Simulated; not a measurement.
Worked example: a bond strength in CH4FOSi (SMILES [CH2][SiH](O)F)

The species is CH4FOSi (8 atoms), meant as a doublet with charge 0. SMILES: `[CH2][SiH](O)F`. Geometry: optimised at r2SCAN/def2-SVP. This is one conformer, not always the lowest.

| atom | x (Å) | y (Å) | z (Å) |
| --- | --- | --- | --- |
| C | -1.1450 | 0.4978 | 0.2132 |
| Si | 0.3663 | -0.2858 | -0.4878 |
| O | 1.3678 | -0.8877 | 0.6832 |
| F | 1.1258 | 0.8695 | -1.3463 |
| H | -1.4913 | 1.4930 | -0.0903 |
| H | -1.7939 | -0.0099 | 0.9372 |
| H | 0.1011 | -1.4252 | -1.3953 |
| H | 1.5615 | -0.3090 | 1.4302 |

Wanted: the dissociation energy of the O3–Si2 bond into doublet OH and singlet CH3FSi (shapes relaxed at r2SCAN/def2-SVP, no zero-point term). 1 Eh = 2625.50 kJ/mol = 27.2114 eV. Totals in Eh; open shells run unrestricted unless said.

| level | program | CH4FOSi | doublet OH | singlet CH3FSi |
| --- | --- | --- | --- | --- |
| RPA@PBE/def2-SVP, 8 core orbitals frozen | unnamed code | -504.126094 | -75.572104 | -428.414785 |
| UMP2/def2-SVP, 8 core orbitals frozen | unnamed code | -503.824383 | -75.473584 | -428.188948 |
| UCCSD(T)/def2-SVP, 8 core orbitals frozen | unnamed code | -503.870302 | -75.490186 | -428.228023 |

Task: Work out the dissociation energy at each level.

Result: 
1. RPA@PBE/def2-SVP: (-75.572104) + (-428.414785) − (-504.126094) = 0.139205 Eh = 365.5 kJ/mol = 3.79 eV.
2. UMP2/def2-SVP: (-75.473584) + (-428.188948) − (-503.824383) = 0.161851 Eh = 424.9 kJ/mol = 4.40 eV.
3. UCCSD(T)/def2-SVP: (-75.490186) + (-428.228023) − (-503.870302) = 0.152093 Eh = 399.3 kJ/mol = 4.14 eV.

The levels span 365 to 425 kJ/mol; no measured value is set beside them. A fragment with an even electron count was run as a singlet and may have a lower triplet. A bond enthalpy at 298 K also holds the loss of zero-point energy and thermal terms.

Cost: 9 timed runs behind this (inputs of 2 to 8 atoms) needed 0.1 to 16 s of wall time each (median 1.4 s), on one thread of Intel Xeon Platinum 8259CL (Skylake/Cascade Lake). Launch command of the longest: `dft run run.yaml --threads 1 --pin off --max-ram 3480MiB --events-out events.jsonl --progress --plain --runs-dir runs`. The hosts were shared, so the times are rough. The program was a development build.
